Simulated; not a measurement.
HBCl, charge +1, singlet, geometry from GFN2-xTB (a state made from the parent by changing its charge); CCSD(T)/aug-cc-pVDZ.

Input for the program:
Input:
```yaml
crystal:
  periodic: [false, false, false]
  atoms:
    - {symbol: B, position_ang: [-0.00000000, -0.00000000, -1.06806597]}
    - {symbol: Cl, position_ang: [0.00000000, 0.00000000, 0.44524711]}
    - {symbol: H, position_ang: [-0.00000000, -0.00000000, -2.22887109]}
basis:
  gaussian:
    orbitals: aug-cc-pVDZ
total_charge: 1
magnetization: {spin_polarized: false}
correlation: {method: ccsd_t}
scf: {lower_state_search: off}
```

What the program printed (banner, timings and long lists left out):

```
Functional definition: HF
these checks for a lower state are left out or cut short: stability, starts, cluster_reference, orbital_swaps, neighbouring_geometries, increment
579 factors; integrals over basis functions are off by at most 1.2e-3 eV
mean field evaluation 1: about -13181.7117 eV, gradient 1.9e1 eV
mean field evaluation 2: about -13181.7137 eV, gradient 1.9e1 eV
mean field evaluation 4: about -13182.8813 eV, gradient 1.5e0 eV
mean field evaluation 8: about -13182.8910 eV, gradient 3.0e-4 eV
mean field -13182.89095404 eV, -484.4623068766 hartree, gradient 1.5e-6 eV, S^2 0.000000; 0 other end points of the search recorded, 0 dependent functions left out
6 core orbitals not correlated
reference -13182.89095404 eV, -484.4623068766 hartree; 5, 5 occupied and 48, 48 virtual orbitals, 579 factors
second order -5.57468008 eV of doubles, -0.00000000 eV of singles
cycle   1  -5.96462151 eV  change   -3.9e-1 eV  update   6.3e-2
cycle   2  -6.12810671 eV  change   -1.6e-1 eV  update   1.9e-2
cycle   3  -6.16721757 eV  change   -3.9e-2 eV  update   1.1e-2
cycle   4  -6.16338927 eV  change    3.8e-3 eV  update   2.7e-3
cycle   5  -6.16296722 eV  change    4.2e-4 eV  update   5.9e-4
cycle   6  -6.16295572 eV  change    1.2e-5 eV  update   1.2e-4
cycle   7  -6.16297320 eV  change   -1.7e-5 eV  update   3.0e-5
cycle   8  -6.16297732 eV  change   -4.1e-6 eV  update   9.2e-6
perturbative correction -0.20645938 eV, -0.0075872424 hartree
Total energy: -13189.26039075 eV, -484.6963793582 hartree
Checks for a lower state left out: stability, starts, cluster_reference, orbital_swaps, neighbouring_geometries, increment
```
